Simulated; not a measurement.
The numbers below are computed, except where a source is named.
Kinetic energies: the exact non-interacting value of the Kohn-Sham orbitals and orbital-free approximations, as 100 (|E| - |E exact|)/|E exact|, negative where the magnitude is too small. Species: Co15+ [Ne] 3s2; O4+ [He] 2s2. Level of theory: non-relativistic Kohn-Sham, LDA (Slater exchange, Perdew-Wang correlation), spin-polarised, spherical densities, point nucleus (a radial shooting solver on a logarithmic mesh with Libxc functionals). Every spin shell is full or empty, so the densities are truly spherical. Functionals are evaluated on that one density, not self-consistently.

functional         Co15+      O4+
exact (hartree)  1272.20  67.6021
Thomas-Fermi       -6.81   -10.70
von Weizsacker    -43.23   -10.74
TF + vW           +49.96   +78.55
TF + vW/9          -0.50    -0.79
TF + vW/5          +4.55    +7.15
LC94               +0.20    -0.75
APBEK              +0.31    -0.72
Perdew 92          -0.49    -0.77
Thakkar            -0.10    -0.56
Pearson            -1.35    -4.84
PG1               +22.83   +43.28
DePristo-Kress     +0.11    -2.06
Ernzerhof          +0.08    +1.16

Time and hardware: of two timed runs behind this, the shorter took 0.08 s of wall time and the longer 0.12 s, on one thread (processor not recorded).
